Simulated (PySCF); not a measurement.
C₆H₃Cl, SMILES C#C/C=C(/Cl)C#C. Atoms are numbered in the order given.

```xyz
10

C      0.3849     3.1599     0.0000
C      0.6586     1.9766     0.0000
C      1.0127     0.6088     0.0000
C      0.1069    -0.3991     0.0000
Cl     0.6592    -2.0434     0.0000
C     -1.2990    -0.2273     0.0000
C     -2.5046    -0.0933     0.0000
H      0.1342     4.2046     0.0000
H      2.0752     0.3478     0.0000
H     -3.5721     0.0313     0.0000
```
Charge 0, spin multiplicity 1.

Geometry optimised at PBE0-D3(BJ)/def2-SVP. The structure was generated by enumeration; whether it is a known compound was not checked.

Method: r2SCAN/def2-TZVP in PySCF.

ESP charges are fitted to the potential on shells at 1.4 to 2.0 van der Waals radii. Atomic charges (e):

```json
[
 {"atom": "C1", "Löwdin": "-0.06", "meta-Löwdin": "-0.19", "Mulliken": "-0.04", "IAO": "-0.22", "ESP fit": "-0.49"},
 {"atom": "C2", "Löwdin": "-0.10", "meta-Löwdin": "-0.02", "Mulliken": "0.01", "IAO": "-0.02", "ESP fit": "0.15"},
 {"atom": "C3", "Löwdin": "-0.14", "meta-Löwdin": "-0.12", "Mulliken": "-0.41", "IAO": "-0.16", "ESP fit": "-0.13"},
 {"atom": "C4", "Löwdin": "-0.43", "meta-Löwdin": "0.03", "Mulliken": "-0.07", "IAO": "0.00", "ESP fit": "-0.03"},
 {"atom": "Cl5", "Löwdin": "0.43", "meta-Löwdin": "-0.02", "Mulliken": "-0.09", "IAO": "0.01", "ESP fit": "-0.05"},
 {"atom": "C6", "Löwdin": "-0.10", "meta-Löwdin": "-0.03", "Mulliken": "0.02", "IAO": "-0.03", "ESP fit": "0.20"},
 {"atom": "C7", "Löwdin": "-0.04", "meta-Löwdin": "-0.16", "Mulliken": "0.02", "IAO": "-0.19", "ESP fit": "-0.48"},
 {"atom": "H8", "Löwdin": "0.13", "meta-Löwdin": "0.18", "Mulliken": "0.20", "IAO": "0.21", "ESP fit": "0.33"},
 {"atom": "H9", "Löwdin": "0.17", "meta-Löwdin": "0.16", "Mulliken": "0.14", "IAO": "0.19", "ESP fit": "0.16"},
 {"atom": "H10", "Löwdin": "0.14", "meta-Löwdin": "0.19", "Mulliken": "0.21", "IAO": "0.22", "ESP fit": "0.34"}
]
```

Computed Mayer and Wiberg (Löwdin basis) orders of the bonds:
```tsv
bond	Mayer	Wiberg
C1–C2	2.67	2.84
C2–C3	1.35	1.39
C3–C4	1.64	1.76
C4–Cl5	1.06	1.65
C4–C6	1.28	1.35
C6–C7	2.69	2.84
C1–H8	0.92	0.91
C3–H9	0.95	0.80
C7–H10	0.91	0.91
```
